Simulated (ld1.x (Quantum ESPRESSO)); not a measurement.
The numbers below are computed, except where a source is named.
**Hardness and transferability of assorted potentials**

Generated with ld1.x 7.5 (TM, RRKJ, ultrasoft, PAW), atompaw 4.2 or ONCVPSP 4.0.1. The cutoff is in Ry: for ld1.x and atompaw files where the sum of valence levels is converged to 10 mRy in a Bessel basis, for ONCV files where the hardest occupied wave has 1 mHa per electron of residual kinetic energy. The error is the largest all-electron minus pseudo excitation energy over each file’s own four to seven test configurations (ionisations up to +4, promotions, holes and added fractions of an electron), all of which were solved. The labels leave out finer settings (local radius, basis sizes, second energies), which also bear on the numbers. Spin-polarised tests are not counted. The rows are a selection from randomly drawn settings: files with unsolved tests, undetermined cutoffs or missed reference levels are left out.

A true bound ghost makes a file unfit for plane-wave use even where its test errors are small: the radial tests pick states by their node count and pass the ghost by.

```csv
element,potential,cutoff (Ry),largest error (meV),bound ghosts
Ga,"TM, LDA (PZ), scalar-relativistic, rc 1.55/2.65 (sp), local smoothed, core correction yes, reference 4s2 4p1",25,-211,s
Sb,"TM, PBE, scalar-relativistic, rc 1.55/1.95 (sp), local s, core correction yes, reference 5s2 5p2.5",45,-436,none
Ba,"PAW, LDA (PZ), scalar-relativistic, rc 3.00/2.95/2.95 (spd), local smoothed, core correction yes, reference 5s2 5p6 5d0 6s2 6p0",10,+7.7,none
Hf,"ultrasoft, BLYP, fully relativistic, rc 2.80/2.10/2.80 (spd), local smoothed, core correction yes, reference 5p6 5d2 6s2 6p0",18,-124,none
Bi,"TM, PBE, non-relativistic, rc 2.08/2.42 (sp), local p, core correction yes, reference 6s2 6p2.75",18,-415,none
```

**Question.** Fill in the row for Ac: TM, PBEsol, scalar-relativistic, rc 2.80/3.75/2.95/2.78 (spdf), local s, core correction yes, reference 6d1 7s2 7p0.

**Answer.** cutoff 8 Ry, largest error -98 meV, bound ghosts: p.

**Question.** Fill in the row for Ag: TM, PBE, scalar-relativistic, rc 2.25/2.70/1.35 (spd), local s, core correction no, reference 4d10 5s0 5p0.

**Answer.** cutoff 80 Ry, largest error -1656 meV, bound ghosts: none.

**Question.** Fill in the row for Pb: TM semilocal, PBE, scalar-relativistic, rc 1.70/1.80/1.50 (spd), local p, core correction no, reference 6s2 6p0.

**Answer.** cutoff 40 Ry, largest error +497 meV, bound ghosts: none.

Run times: 8 timed runs behind this needed 0.9 to 3.4 s of wall time each (median 1.8 s), on one thread (processor not recorded).
